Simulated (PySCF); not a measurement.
Mean harmonic wavenumber (cm⁻¹) of eight compounds of closed-shell metals: PBE-D3(BJ) beside B3LYP-D3(BJ), computed with PySCF for isolated molecules in the bases named; differences from unrounded values. The eight are the first of their class met in an unordered collection, after screening for sound electronic states; none was chosen by its value. Each level has its own optimised geometry.

```csv
molecule,basis,B3LYP-D3(BJ),PBE-D3(BJ),difference
"Al(vinyl)(OH)2 (C2H5AlO2), SMILES [OH][Al]([OH])[CH]=C",def2-SVP,1257,1224,-33
"Ga(H)2(F)(AsH3) (AsFGaH5), SMILES [AsH3].[F][GaH2] (of its parts, which are bonded in the computed structure), neutral, multiplicity 1",def2-SVP,967,943,-24
"C2H5ClFGa, SMILES [Cl][Ga]([F])[CH2]C",def2-SVP,1242,1211,-31
"Al2(mu-NH2)2(H)4 (Al2H8N2), SMILES [AlH2][NH2].[AlH2][NH2] (of the two monomers; the molecule is their bridged dimer), neutral, multiplicity 1",def2-SVP,1225,1191,-34
"Ga(OH)(SiH3)2 (GaH₇OSi₂), SMILES [OH][Ga]([SiH3])[SiH3]",def2-SVP,1011,980,-31
"Ga(H)(Me)2(OH2) (C₂H₉GaO), SMILES O.[CH3][GaH][CH3] (of its parts, which are bonded in the computed structure), neutral, multiplicity 1",def2-SVP,1354,1323,-31
"Ga(Me)2(Cl) (C2H6ClGa), SMILES [Ga]([CH3])([Cl])[CH3]",def2-SVP,1318,1287,-31
"CH4AlClSe, SMILES [CH3][Al]([Cl])[SeH]",def2-SVP,1108,1082,-26
```

PBE-D3(BJ) lies below B3LYP-D3(BJ) in 8 and above it in 0 of the eight; the mean signed difference is -30 and the largest -34 cm⁻¹.
